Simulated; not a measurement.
Starting geometry of a relaxation: CH6F2Si2 (intended: SMILES F[SiH2][C@H](F)[SiH3]), bond F1-Si2 stretched by 1.4 A.

```xyz
11

F      2.2574    -0.9567    -2.4522
Si     1.3537     0.7389    -0.0366
C     -0.0073    -0.1494     0.8842
F      0.4491    -1.3848     1.3014
Si    -1.4840    -0.3770    -0.2363
H      0.8605     2.0420    -0.5070
H      2.4951     0.9473     0.8665
H     -0.3060     0.4513     1.7676
H     -2.5515    -1.0705     0.4993
H     -1.9710     0.9376    -0.6806
H     -1.0961    -1.1788    -1.4064
```
Charge 0, spin multiplicity 1.

Question: Does this structure survive relaxation with PBE/def2-TZVP, restricted, and what comes out?

Answer: After 17 energy evaluations the energy has fallen by 116.0 kcal/mol and the intended bonds are there. Against the start: Newly counted as bonds: F1–Si2 (3.09 → 1.62 Å). The end point (C1): minimum.

Final geometry:
Bonds (Å): F1–Si2 1.619, Si2–C3 1.891, Si2–H6 1.494, Si2–H7 1.491, C3–F4 1.427, C3–Si5 1.912, C3–H8 1.109, Si5–H9 1.494, Si5–H10 1.496, Si5–H11 1.491; angles (°): F1–Si2–C3 110.3, F1–Si2–H6 108.0, F1–Si2–H7 107.8, C3–Si2–H6 108.4, C3–Si2–H7 110.5, H6–Si2–H7 112.0, Si2–C3–F4 109.9, Si2–C3–Si5 116.0, Si2–C3–H8 106.9, F4–C3–Si5 108.4, F4–C3–H8 107.3, Si5–C3–H8 108.0, C3–Si5–H9 109.3, C3–Si5–H10 107.7, C3–Si5–H11 110.1, H9–Si5–H10 109.6, H9–Si5–H11 110.0, H10–Si5–H11 110.1.

Bonds are judged by distance (1.2 times the sum of covalent radii, 1.32 for bridging hydrogen, 1.5 where pieces are held stiffly; atoms across a flat four-ring of two O, N, S or halogen bridges, and doubly bridged s-block atoms, are not joined).
